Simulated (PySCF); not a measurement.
From one molecule to another.

First species: C4H4FNO2.
InChI=1S/C4H4FNO2/c5-3-1-6-4(2-7)8-3/h1,7H,2H2

Second species: C₇H₁₃OP.
Atom-mapped SMILES: `[CH2:1]=[CH:2][P@@:3]([CH3:4])(=[O:5])[CH:6]1[CH2:7][CH2:8][CH2:9]1` (hydrogens: H10, H11 on C1; H12 on C2; H13, H14, H15 on C4; H16 on C6; H17, H18 on C7; H19, H20 on C8; H21, H22 on C9)

Levels: PBE0/pcSseg-1 for dipole moment, HOMO energy, LUMO energy and HOMO–LUMO gap; GFN2-xTB for rotational constant A and rotational constant C. Geometries: GFN2-xTB. Each species is one conformer at its optimised geometry, gas phase, non-relativistic unless stated. Electronic properties by PySCF.

Dipoles, sizes and rotational constants follow the conformer. The torsions of the flexible species, by atom-mapped SMILES:
- `[OH:1][CH2:2][c:3]1[n:4][cH:5][c:6]([F:7])[o:8]1`: O1–C2–C3–N4 24°, H–O1–C2–C3 -36°
- `[CH2:1]=[CH:2][P@@:3]([CH3:4])(=[O:5])[CH:6]1[CH2:7][CH2:8][CH2:9]1`: C1–C2–P3–C4 -127°, C2–P3–C6–C7 -173°

Values for the first species:

| Property | Result |
| --- | --- |
| Dipole moment | 1.35 D |
| HOMO energy | -7.27 eV |
| LUMO energy | -0.31 eV |
| HOMO–LUMO gap | 6.96 eV |
| Rotational constant A | 6.770 GHz |
| Rotational constant C | 1.080 GHz |

(1) Estimate the same properties for the second species, and the change in each.

## Answers

(1) 
```json
{"property": "dipole moment", "first": "1.35 D", "second": "3.60 D", "second less first": "+2.25 D"}
{"property": "HOMO energy", "first": "-7.27 eV", "second": "-7.44 eV", "second less first": "-0.17 eV"}
{"property": "LUMO energy", "first": "-0.31 eV", "second": "-0.50 eV", "second less first": "-0.19 eV"}
{"property": "HOMO–LUMO gap", "first": "6.96 eV", "second": "6.94 eV", "second less first": "-0.02 eV"}
{"property": "rotational constant A", "first": "6.770 GHz", "second": "2.163 GHz", "second less first": "-4.607 GHz"}
{"property": "rotational constant C", "first": "1.080 GHz", "second": "0.883 GHz", "second less first": "-0.197 GHz"}
```

On the first: In atomic units the dipole is 0.53 e·bohr (1 au = 2.5417 D). A dipole of 1.35 D is allowed in C1, and pure rotational transitions are dipole-allowed.

On the second: The dipole equals about 12.0 × 10⁻³⁰ C·m (1 D = 3.33564 × 10⁻³⁰ C·m).

Timing: of two timed runs behind this (PBE0/pcSseg-1 NMR shielding; inputs of 12 to 22 atoms), the shorter took 40 s of wall time and the longer 92 s, on one thread of Intel Xeon at 2.7 GHz (where recorded). Some hosts were shared with other jobs, which can slow a run.
